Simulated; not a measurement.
Consider the cleavage of the Si–Zn bond: `N[CH2][Zn][SiH3]` + `NCN` → `NCN[SiH3]` + `N[CH2][ZnH]`.

Gas-phase electronic energies from the program, PBE0-D4/def2-TZVP geometries. CCSD(T)/CBS is the MP2 limit (def2-TZVPP, def2-QZVPP) plus CCSD(T) − MP2 in def2-TZVPP, frozen cores. Functionals use def2-TZVPP. Scalar relativity is left out up to krypton. Each species was taken in one conformer, which may not be the lowest.

`N[CH2][Zn][SiH3]`:

Cartesian coordinates in Å:
```
N -1.421 -2.097 -0.078
C -1.650 -0.661 0.156
Zn -0.042 0.503 0.076
Si 1.996 1.742 -0.058
H -1.013 -2.258 -0.990
H -0.773 -2.479 0.599
H -2.138 -0.551 1.130
H -2.394 -0.315 -0.568
H 2.657 1.610 -1.390
H 2.998 1.303 0.958
H 1.780 3.203 0.164
```

`NCN`:

Cartesian coordinates in Å:
```
N -0.567 -1.073 -0.569
C -0.353 0.307 -0.218
N 0.923 0.550 0.445
H 0.258 -1.435 -1.033
H -0.716 -1.638 0.258
H -1.224 0.629 0.371
H -0.353 0.902 -1.136
H 1.130 1.542 0.480
H 0.902 0.217 1.402
```

`NCN[SiH3]`:

Z-matrix (Å, degrees):
```
C
N 1 1.437
N 1 1.448 2 109.5
H 1 1.100 2 112.6 3 -118.9
H 1 1.103 2 107.1 3 124.4
Si 2 1.714 1 124.6 3 -146.0
H 2 1.009 1 112.5 3 53.2
H 3 1.012 1 111.2 2 -172.8
H 3 1.013 1 110.4 2 66.9
H 6 1.495 2 115.5 1 -69.6
H 6 1.489 2 108.6 1 50.2
H 6 1.486 2 107.4 1 170.2
```

`N[CH2][ZnH]`:

Cartesian coordinates in Å:
```
N 0.228 1.220 -0.071
C 0.495 -0.221 -0.017
Zn -1.179 -1.232 -0.192
H -0.307 1.522 0.732
H 1.091 1.752 -0.056
H 1.087 -0.543 0.853
H 1.089 -0.490 -0.899
H -2.506 -2.009 -0.349
```

CCSD(T)/CBS gives -26.0 kJ/mol.

Question: Another level gave -12.5 kJ/mol. Which?
A. r2SCAN/def2-TZVPP
B. ωB97X-V/def2-TZVPP
C. PBE/def2-TZVPP
D. PBE0/def2-TZVPP

Answer: D. PBE0 -12.5, r2SCAN -18.8, ωB97X-V -29.2, PBE -3.0 kJ/mol.

Largest T1 diagnostic among the species: 0.014.

In def2-TZVPP, CCSD(T) changes the Hartree–Fock value by +12.9 kJ/mol (the triples alone add +2.2 kJ/mol) and MP2 changes it by +5.1 kJ/mol. From PBE to PBE0 (25 % exact exchange), in def2-TZVPP and without D4, ΔE moves by −9.5 kJ/mol. The D4 term adds −5.6 kJ/mol with B3LYP and −3.0 kJ/mol with PBE0; it sums over pairs of atoms, weighted by their polarisabilities, and B3LYP, whose exchange is more repulsive, gets the larger term.

B3LYP here is the variant with VWN-RPA as its local correlation; programs differ in this.

CCSD(T)/CBS has its own doubt, a few kJ/mol, so smaller differences from it don't rank the levels.

Wall-clock times of runs on species here (8 to 12 atoms): PBE0-D4/def2-TZVPP single point (4 runs), 1.9 to 4.3 s each; wB97X-V/def2-TZVPP single point (4 runs), 6 to 9.5 s each; MP2/def2-QZVPP single point (2 runs), 14 to 17 s each; PBE0-D4/def2-TZVP relaxation (4 runs), 14 to 55 s each; CCSD(T)/def2-TZVPP single point (2 runs), 33 to 92 s each; PBE0-D4/def2-TZVP vibrational analysis (3 runs), 65 s to 1.8 min each. They ran on 2 to 4 threads of various Arm Neoverse and Intel Xeon processors (where recorded). Some hosts were shared with other jobs. The program was a development build.
